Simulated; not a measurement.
Reactions of `F[SiH2]F`.

Program: an electronic-structure code. Geometries: PBE0-D4/def2-TZVP. ΔE: electronic, gas phase. CCSD(T)/CBS adds triple-zeta CCSD(T) − MP2 to the extrapolated MP2 energy (def2 sets, frozen cores). Small cases extrapolate CCSD(T) itself. DFT in def2-TZVPP. Open shells (•) are unrestricted, without spin–orbit coupling. For Se outer-core shells are correlated without core-valence functions, so the limit isn't a true one: a few kJ/mol of doubt a bond, and 10 to 20 or more in all where bonds break to atoms. Scalar relativity is left out up to krypton. Each species was taken in one conformer, which may not be the lowest.

```json
{"reaction": "`F[SiH2]F` → H• + `F[SiH]F`•", "r2SCAN-D4 (kJ/mol)": "403", "CCSD(T)/CBS(def2) (kJ/mol)": "427"}
{"reaction": "`F[SiH2]F` + `[CH3]`• → `F[SiH]F`• + CH₄", "r2SCAN-D4 (kJ/mol)": "-49", "CCSD(T)/CBS(def2) (kJ/mol)": "-44"}
{"reaction": "`F[SiH2]F` + `CC(C)OBS` → `F[SiH2]OBS` + `CC(C)F`", "r2SCAN-D4 (kJ/mol)": "39", "CCSD(T)/CBS(def2) (kJ/mol)": "45"}
{"reaction": "`F[SiH2]F` + H₂Se → `F[SiH2][SeH]` + H–F", "r2SCAN-D4 (kJ/mol)": "86", "CCSD(T)/CBS(def2) (kJ/mol)": "82"}
{"reaction": "`F[SiH2]F` + H₂O → `O[SiH2]F` + H–F", "r2SCAN-D4 (kJ/mol)": "40", "CCSD(T)/CBS(def2) (kJ/mol)": "40"}
{"reaction": "`F[SiH2]F` + `CN([SiH2]O)[SiH](F)F` → `CN([SiH2]O)[SiH2]F` + `F[SiH](F)F`", "r2SCAN-D4 (kJ/mol)": "-2", "CCSD(T)/CBS(def2) (kJ/mol)": "-2"}
{"reaction": "`F[SiH2]F` + `NBO` → `NBO[SiH2]F` + H–F", "r2SCAN-D4 (kJ/mol)": "40", "CCSD(T)/CBS(def2) (kJ/mol)": "34"}
{"reaction": "`F[SiH2]F` → F₂ + `[SiH2]`", "r2SCAN-D4 (kJ/mol)": "1062", "CCSD(T)/CBS(def2) (kJ/mol)": "1072"}
```

Largest T1 diagnostic: 0.014, for `F[SiH]F`•.

Extrapolated directly: `F[SiH2]F` → H• + `F[SiH]F`•; `F[SiH2]F` + `[CH3]`• → `F[SiH]F`• + CH₄; `F[SiH2]F` → F₂ + `[SiH2]`.

Wall-clock times of runs on species here (2 to 15 atoms): PBE0-D4/def2-TZVPP single point (19 runs), 0.15 to 25 s each on 2 to 4 threads, plus one NVIDIA H100 GPU for 3 of the runs; CCSD(T)/def2-TZVPP single point (19 runs), 0.25 s to 2 min each on 2 to 4 threads, plus one NVIDIA H100 GPU for 3 of the runs. They ran on various AMD EPYC and Arm Neoverse processors (where recorded). Some hosts and some GPUs were shared with other jobs. The program was a development build.
